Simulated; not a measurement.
PBE against PBE0 for H4HfO4 (SMILES [OH][Hf]([OH])([OH])[OH]), multiplicity 1. Each level is taken at its own relaxed geometries (where no basis is named, def2-TZVP with def2 ECPs; DFT functionals carry a dispersion term only where D3 is named).

The structure compared is the lowest at PBE0 among those that both levels reach and that pass the checks made (modes over 15 cm⁻¹, clear bonding, no singlet with degenerate open orbitals and, where defined, T1 under 0.022 for singlets or 0.03 for open shells and <S²> within 0.1 of the pure value). Its geometry at PBE0:

```xyz
9

O     -0.0291     1.4931    -1.2316
Hf     0.0001    -0.0001    -0.0002
O     -0.9031     0.5011     1.6368
O     -0.8997    -1.5127    -0.8058
O      1.8316    -0.4820     0.4001
H     -0.1038     2.4078    -1.4808
H     -1.0355     0.5279     2.5782
H     -1.4918    -1.9456    -1.4112
H      2.6313    -0.9896     0.3144
```
Charge 0, spin multiplicity 1.

```json
[
 {"quantity": "mean O–H bond (Å)", "PBE": "0.963", "PBE0": "0.951", "PBE − PBE0": "+0.012"},
 {"quantity": "mean O–Hf bond (Å)", "PBE": "1.956", "PBE0": "1.936", "PBE − PBE0": "+0.020"},
 {"quantity": "highest mode (cm⁻¹)", "PBE": "3852", "PBE0": "4027", "PBE − PBE0": "-175"},
 {"quantity": "harmonic zero-point energy (kcal/mol)", "PBE": "29.39", "PBE0": "30.17", "PBE − PBE0": "-0.78"}
]
```

The ab initio and DFT runs are restricted. Only some starts were tried; other isomers or loose complexes may lie lower. Modes are matched by rank, not by symmetry. 

PBE0 is itself an approximate functional, so these are differences between two approximations. Differences are taken before rounding.
Like structures have the same bonds, angles within 12° and torsions within 30°; open shells and d-metal species must also agree within 0.045 Å and 12 % in the top mode, and such a diatomic may not be both longer by over 0.015 Å and stiffer by over 3 % at one level, to screen out the grossest mismatches of electronic state.
Spin–orbit coupling is left out, which matters for heavy atoms.
Bonds are judged by distance (1.2 times the sum of covalent radii, 1.32 for bridging hydrogen, 1.5 where pieces are held stiffly; atoms across a flat four-ring of two O, N, S or halogen bridges, and doubly bridged s-block atoms, are not joined).
